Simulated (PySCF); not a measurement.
CH₉GeNSi.
SMILES: `N[SiH2][CH2][GeH3]`

Jobs on this species (13 atoms, 68 electrons) with PySCF (density fitting). Hardware of each: one thread, Arm Neoverse V2 (aarch64), on a shared host. The host was shared with other jobs, so the times are rough. Peak memory is the resident size of the whole Python process, interpreter and libraries included.

Question: Rank these jobs by wall time, shortest first.
A. delta-SCF UKS PBE, pcX-2 on the ionised atom, pcseg-1 elsewhere, spin-free X2C; ΔSCF core ionisation, 4 holes; 160 basis functions
B. PBE0-D3(BJ)/def2-SVP, grid level 1; geometry optimisation from a GFN2-xTB start shaken at random; 123 basis functions
C. delta-SCF UKS SCAN, pcX-2 on the ionised atom, pcseg-1 elsewhere, spin-free X2C; ΔSCF core ionisation, 4 holes; 160 basis functions

Answer: A (14 s), C (23 s), B (61 s).

All jobs:

| level and settings | work | basis functions | SCF cycles | wall time | peak memory |
| --- | --- | --- | --- | --- | --- |
| delta-SCF UKS PBE, pcX-2 on the ionised atom, pcseg-1 elsewhere, spin-free X2C | ΔSCF core ionisation, 4 holes | 160 | 55 | 14 s | 0.55 GiB |
| delta-SCF UKS HF, pcX-2 on the ionised atom, pcseg-1 elsewhere, spin-free X2C | ΔSCF core ionisation, 4 holes | 160 | 51 | 19 s | 0.55 GiB |
| delta-SCF UKS SCAN, pcX-1 on the ionised atom, pcseg-1 elsewhere, spin-free X2C | ΔSCF core ionisation, 4 holes | 140 | 57 | 20 s | 0.54 GiB |
| delta-SCF UKS SCAN, def2-TZVP on the ionised atom, pcseg-1 elsewhere, spin-free X2C | ΔSCF core ionisation, 4 holes | 137 | 55 | 22 s | 0.54 GiB |
| delta-SCF UKS SCAN, pcX-2 on the ionised atom, pcseg-1 elsewhere, spin-free X2C | ΔSCF core ionisation, 4 holes | 160 | 56 | 23 s | 0.51 GiB |
| delta-SCF UKS SCAN, pcX-2 on the ionised atom, pcseg-1 elsewhere, non-relativistic | ΔSCF core ionisation, 4 holes | 160 | 55 | 23 s | 0.54 GiB |
| delta-SCF UKS B3LYP, pcX-2 on the ionised atom, pcseg-1 elsewhere, spin-free X2C | ΔSCF core ionisation, 4 holes | 160 | 52 | 30 s | 0.62 GiB |
| delta-SCF UKS PBE0, pcX-2 on the ionised atom, pcseg-1 elsewhere, spin-free X2C | ΔSCF core ionisation, 4 holes | 160 | 52 | 30 s | 0.62 GiB |
| PBE0-D3(BJ)/def2-SVP, grid level 1 | geometry optimisation from a GFN2-xTB start shaken at random | 123 | 60 | 61 s | 0.51 GiB |

Q: What do all jobs in the table cost together?

A: About 4.0 min; the longest takes about 25 % of that, and about 4.4 times as long as the shortest.
